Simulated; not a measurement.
Excited configurations of Db II: one electron is placed in a higher orbital outside [Rn] 5f14 6d2 7s1. The ground configuration is [Rn] 5f14 6d2 7s2. Calculated with a radial shooting solver on a logarithmic mesh with Libxc functionals: Dirac Kohn-Sham, PBE, spin-unpolarised, spherical densities, finite nucleus; open shells fill j = l - 1/2 first; Fermi nuclear charge, rms radius 5.96 fm (estimated from 0.836 A^(1/3) + 0.57 fm). Excitation = E - E(ground); binding = E(ion) - E, where the ion is the core of charge +2; n* = 2/sqrt(2 binding) in atomic units, and the quantum defect is n - n*.

6f5/2: excitation (eV) 13.110; binding (eV) 3.659; n* 3.857; quantum defect 2.143; eigenvalue (eV) -2.507; <r> (bohr) 8.116
7p1/2: excitation (eV) 5.102; binding (eV) 11.667; n* 2.160; quantum defect 4.840; eigenvalue (eV) -8.691; <r> (bohr) 3.536
7d3/2: excitation (eV) 11.556; binding (eV) 5.214; n* 3.231; quantum defect 3.769; eigenvalue (eV) -3.815; <r> (bohr) 6.704
7f5/2: excitation (eV) 14.250; binding (eV) 2.520; n* 4.648; quantum defect 2.352; eigenvalue (eV) -1.873; <r> (bohr) 13.82

The Delta-SCF ionisation energy is 16.769 eV (NIST Atomic Spectra Database: 14 eV, theoretical). Self-interaction in the functional shifts the binding energies and quantum defects, so they are the method's values and not measured ones. Spin polarisation and multiplet splitting are left out, so open shells lie too high by an amount that depends on their filling.

Beside tabulated values, note that spin-unpolarised runs miss the spin-polarisation part of the exchange energy of open shells.

Cost: 6 timed runs behind this needed 0.16 to 0.19 s of wall time each (median 0.17 s), on one thread (processor not recorded).
